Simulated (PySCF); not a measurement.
Work out the structure from these simulated measurements.

Elements present: C, H, O and P. Monoisotopic mass: 126.0235 u.

| Property | Result |
| --- | --- |
| Rotational structure | rotational constants A, B, C: 3.532, 1.477, 1.048 GHz [GFN2-xTB] |
| UV, first state | lowest singlet excitation: 4.53 eV (274 nm, f = 0.041) [TDDFT CAM-B3LYP/def2-SVPD] |
| Polarisability | 98.4 au [CAM-B3LYP/def2-SVPD] |
| 13C NMR | chemical shifts (computed TMS as zero) by class: 205.2 (1 C), 161.1 (1 C), 136.3 (1 C), 132.3 (1 C), 127.5 (1 C), 59.7 (1 C) ppm [GIAO PBE0/pcSseg-1] |
| UV, strongest line | among the 8 lowest singlet transitions: S4 at 5.89 eV (210 nm, f = 0.397) [TDDFT CAM-B3LYP/def2-SVPD] |
| 1H NMR | chemical shifts (computed TMS as zero) by class: 8.98 (1 H), 7.80 (1 H), 7.79 (1 H), 7.70 (1 H), 4.16 (3 H) ppm [GIAO PBE0/pcSseg-1] |

Gas-phase values; electronic properties from PySCF, density fitting. Levels stand in brackets. Isolated species at its GFN2-xTB geometry (one conformer only). NMR classes are plain means over equivalent atoms (diastereotopic ones count apart unless rotation or inversion swaps them), as if these changed places fast.

Task: Which formula fits the mass and the elements?

Result: C6H7OP (calculated 126.0235). No other formula that holds each of these elements comes within 0.0003 u with a fitting electron parity and a possible valence count.

Task: Propose a structure and show how it fits.

Result: Numbering: `[CH3:1][O:2][c:3]1[cH:4][cH:5][cH:6][cH:7][p:8]1`. 6 carbons fall into 6 classes; from least to most shielded: aromatic carbon bearing oxygen [C3] (205.2 ppm), aromatic CH carbon [C7] (161.1 ppm), aromatic CH carbon [C5] (136.3 ppm), aromatic CH carbon [C6] (132.3 ppm), aromatic CH carbon [C4] (127.5 ppm), methoxy carbon [C1] (59.7 ppm). Hydrogen classes from least to most shielded: 1 H on an aromatic CH carbon, C7 (8.98 ppm), 1 H on an aromatic CH carbon, C6 (7.80 ppm), 1 H on an aromatic CH carbon, C5 (7.79 ppm), 1 H on an aromatic CH carbon, C4 (7.70 ppm), 3 H on a methoxy carbon, C1 (4.16 ppm, a mean of values up to 0.5 ppm apart in this geometry). The optimised geometry has point group Cs and is an asymmetric top. Structure: `p1c(cccc1)OC`. Computed isomers that give other values at the same levels: `C=Cc1coc(C)p1` (13C chemical shifts (computed TMS as zero) by class: 206.3 (1 C), 152.0 (1 C), 151.8 (1 C), 136.7 (1 C), 122.1 (1 C), 22.2 (1 C) ppm); `C=Cc1oc(C)cp1` (13C chemical shifts (computed TMS as zero) by class: 205.1 (1 C), 162.9 (1 C), 137.9 (1 C), 129.4 (1 C), 118.9 (1 C), 18.2 (1 C) ppm); `C=CC1=C[P@H](=O)C=C1` (13C chemical shifts (computed TMS as zero) by class: 155.8 (1 C), 144.6 (1 C), 141.4 (1 C), 139.3 (1 C), 133.0 (1 C), 127.1 (1 C) ppm). The assignments are read from this structure; whether some other isomer fits the data as well wasn't checked.

The values belong to the conformer `[CH3:1][O:2][c:3]1[cH:4][cH:5][cH:6][cH:7][p:8]1`: C1–O2–C3–C4 180°.

Wall times with 15 atoms in the input: PBE0/pcSseg-1 NMR shielding (4 runs), 23 to 73 s each; TDDFT CAM-B3LYP/def2-SVPD, 84 s. They ran on one thread of Arm Neoverse V2 (where recorded). This isn't a like-for-like benchmark. Some hosts were shared, so the times are rough.
